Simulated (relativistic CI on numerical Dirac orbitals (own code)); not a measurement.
## Inner-shell lines of Se XIII

These numbers are calculated, not measured: Dirac-Coulomb-Breit CI, orbitals from a KLI potential per configuration, a model potential for QED, unscaled Slater integrals (own radial code, finite nucleus).

CI space (outside the closed core 1s2 2s2 3s2 3p6): 2p6 3d4, 2p5 3d5, 2p5 3d4 4s. Levels of other configurations are missing.

The table holds the strongest lines. The upper levels have an inner-shell vacancy. Auger decay, open to those above the ionisation limit, is not computed, and radiative decays to configurations outside the model are missing too. Absolute energies can be off by a few tenths of a per cent, and with unscaled integrals term splittings come out 10 to 25 % too wide, so close lines can change order. LS names give the leading component, which can be well under half, for lower levels too. Brackets number the levels in order of energy.

```csv
λ (Å),Upper,Lower,A (s⁻¹),gA (s⁻¹)
8.73205,2p5 3d5 3I°_7 [94],2p6 3d4 3H_6 [9],6.94e+12,1.04e+14
8.71874,2p5 3d5 1G°_4 [162],2p6 3d4 1G_4 [32],1.36e+13,1.22e+14
8.7177,2p5 3d5 5P°_3 [70],2p6 3d4 5D_4 [5],1.79e+13,1.26e+14
8.71607,2p5 3d5 3H°_6 [109],2p6 3d4 3H_6 [9],1.87e+13,2.44e+14
8.71574,2p5 3d5 3H°_6 [127],2p6 3d4 1I_6 [18],1.77e+13,2.30e+14
8.7067,2p5 3d5 3D°_3 [123],2p6 3d4 3F_4 [13],1.45e+13,1.02e+14
8.70536,2p5 3d5 3G°_5 [119],2p6 3d4 3H_5 [8],1.76e+13,1.93e+14
8.70448,2p5 3d5 1G°_4 [162],2p6 3d4 3F_4 [27],1.45e+13,1.31e+14
8.70075,2p5 3d5 3F°_4 [133],2p6 3d4 3G_5 [17],1.20e+13,1.08e+14
8.70055,2p5 3d5 5F°_4 [87],2p6 3d4 5D_4 [5],1.40e+13,1.26e+14
8.69984,2p5 3d5 3H°_6 [137],2p6 3d4 1I_6 [18],8.84e+12,1.15e+14
8.69601,2p5 3d5 3G°_5 [128],2p6 3d4 3H_6 [9],2.17e+13,2.39e+14
8.69463,2p5 3d5 3F°_4 [131],2p6 3d4 3F_4 [13],1.81e+13,1.63e+14
8.69358,2p5 3d5 3G°_4 [126],2p6 3d4 3H_4 [7],2.24e+13,2.02e+14
8.68866,2p5 3d5 3G°_5 [146],2p6 3d4 1I_6 [18],1.09e+13,1.20e+14
8.68573,2p5 3d5 1F°_3 [150],2p6 3d4 1G_4 [22],2.35e+13,1.65e+14
8.68562,2p5 3d5 3F°_4 [144],2p6 3d4 3G_5 [17],1.12e+13,1.01e+14
8.66869,2p5 3d5 1H°_5 [158],2p6 3d4 1I_6 [18],2.72e+13,3.00e+14
8.51647,2p5 3d5 5P°_3 [176],2p6 3d4 5D_4 [5],2.23e+13,1.56e+14
8.50677,2p5 3d5 1F°_3 [241],2p6 3d4 1D_2 [33],1.60e+13,1.12e+14
8.48146,2p5 3d5 3G°_5 [205],2p6 3d4 3H_6 [9],1.47e+13,1.62e+14
8.48028,2p5 3d5 3H°_6 [216],2p6 3d4 1I_6 [18],2.38e+13,3.10e+14
8.47951,2p5 3d5 3F°_4 [240],2p6 3d4 1G_4 [32],1.83e+13,1.64e+14
8.47879,2p5 3d5 1I°_6 [208],2p6 3d4 3H_6 [9],8.94e+12,1.16e+14
8.47625,2p5 3d5 3G°_5 [222],2p6 3d4 1G_4 [22],1.02e+13,1.12e+14
8.47488,2p5 3d5 1F°_3 [234],2p6 3d4 1F_3 [25],2.03e+13,1.42e+14
8.47365,2p5 3d5 3H°_6 [216],2p6 3d4 3G_5 [17],8.81e+12,1.15e+14
8.47219,2p5 3d5 3D°_3 [213],2p6 3d4 3F_4 [13],1.54e+13,1.08e+14
8.46393,2p5 3d5 3G°_5 [227],2p6 3d4 1I_6 [18],1.22e+13,1.34e+14
8.46268,2p5 3d5 1F°_3 [230],2p6 3d4 1G_4 [22],2.04e+13,1.43e+14
8.46242,2p5 3d5 3H°_6 [216],2p6 3d4 3H_6 [9],8.59e+12,1.12e+14
8.4574,2p5 3d5 3F°_4 [226],2p6 3d4 3G_5 [17],1.21e+13,1.09e+14
8.44747,2p5 3d5 3G°_5 [205],2p6 3d4 5D_4 [5],9.40e+12,1.03e+14
8.44615,2p5 3d5 3G°_5 [227],2p6 3d4 3H_6 [9],1.26e+13,1.39e+14
8.44047,2p5 3d5 1H°_5 [236],2p6 3d4 1I_6 [18],1.50e+13,1.65e+14
```

Timing: the run behind this took 0.91 s of wall time on one thread (processor not recorded).
